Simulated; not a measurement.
`N[SiH]([SiH3])[SiH3]` + `C=O` → `O=C[SiH]([SiH3])[SiH3]` + NH₃  (formal exchange of groups at the Si–N bond)

Computed with an electronic-structure code on PBE0-D4/def2-TZVP structures; ΔE is electronic, products minus reactants. CBS: MP2 limit from def2 TZ/QZ plus the TZ coupled-cluster correction, frozen cores. This one scheme is used for every species. DFT in def2-TZVPP. B3LYP here is the variant with VWN-RPA as its local correlation; programs differ in this. One conformer a species, not always the lowest.

Is it downhill or uphill in electronic energy at CCSD(T)/CBS, and by how much? (Estimate.)

Computed: Uphill: ΔE = +45.7 kJ/mol.

What do these levels give: PBE-D4, PBE0-D4, B3LYP-D4, B2PLYP, PBE0, B3LYP, HF/def2-TZVPP, MP2/def2-TZVPP, SCS-MP2/def2-TZVPP, SCS-MP2/def2-QZVPP, HF/CBS(def2), MP2/CBS(def2)? (Best estimate.)

The program gave: PBE-D4 33.3, PBE0-D4 41.0, B3LYP-D4 44.6, B2PLYP 47.6, PBE0 41.8, B3LYP 45.7, HF/def2-TZVPP 62.0, MP2/def2-TZVPP 49.4, SCS-MP2/def2-TZVPP 51.5, SCS-MP2/def2-QZVPP 51.4, HF/CBS(def2) 62.6, MP2/CBS(def2) 48.8 kJ/mol.

Largest T1 diagnostic among the species: 0.016.

From PBE to PBE0 (25 % exact exchange), in def2-TZVPP and without D4, ΔE moves by +7.8 kJ/mol. In def2-TZVPP, CCSD(T) changes the Hartree–Fock value by −15.7 kJ/mol (the triples alone add −3.6 kJ/mol) and MP2 changes it by −12.6 kJ/mol.

Wall times of runs on species here (4 to 13 atoms): PBE0-D4/def2-TZVPP single point (4 runs), 0.35 to 4.9 s each on 2 to 4 threads; MP2/def2-QZVPP single point (2 runs), 8.5 to 37 s each on 4 threads. They ran on various AMD EPYC and Arm Neoverse processors (where recorded). Some hosts were shared, so the times are rough. The program was a development build.
